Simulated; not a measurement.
Species: neutral meitnerium. Configuration: [Rn] 5f14 6d6 7s2 7d1 (a chosen configuration; the ground configuration is not known).

Method: scalar-relativistic Kohn-Sham, SOGGA, spin-unpolarised, spherical densities, point nucleus; computed with a radial shooting solver on a logarithmic mesh with Libxc functionals.

Energy parts (eV):
total: -1188897.33
kinetic: 1560408.26
electron-nucleus: -3157811.61
Hartree: 425876.36
exchange-correlation: -17370.34

Orbitals (lengths in bohr, moments of r in powers of bohr; r(max) is where P^2 peaks):
orbital  occ.  eigenvalue (eV)    r(max)      <r^2>
1s          2        -179589.8  0.005607  0.0001530
2s          2        -36082.23   0.03597   0.002236
2p          6        -27451.99   0.03306   0.002287
3s          2        -9591.034    0.1038    0.01453
3p          6        -7283.790    0.1120    0.01722
3d         10        -5837.534   0.09255    0.01465
4s          2        -2696.319    0.2303    0.06513
4p          6        -1950.851    0.2565    0.08177
4d         10        -1400.194    0.2591    0.08818
4f         14        -876.9534    0.2189    0.08043
5s          2        -681.2542    0.4609     0.2543
5p          6        -435.8214    0.5266     0.3406
5d         10        -238.2860    0.5809     0.4429
6s          2        -120.5252    0.9277      1.102
6p          6         -57.7624     1.133      1.766
5f         14         -57.2035    0.6544     0.7039
7s          2         -13.5780     2.195      7.067
6d          6         -12.2439     1.517      4.078
7p          0          -4.4022     3.140      17.00
7d          1          -0.6931     9.835      126.7

The highest occupied level is 7d at -0.693 eV. The configuration is held as typed, so some empty levels lie below it. The density falls to 0.001 e/bohr^3 at r = 4.27 bohr.

The run behind this took 0.28 s of wall time on one thread (processor not recorded).
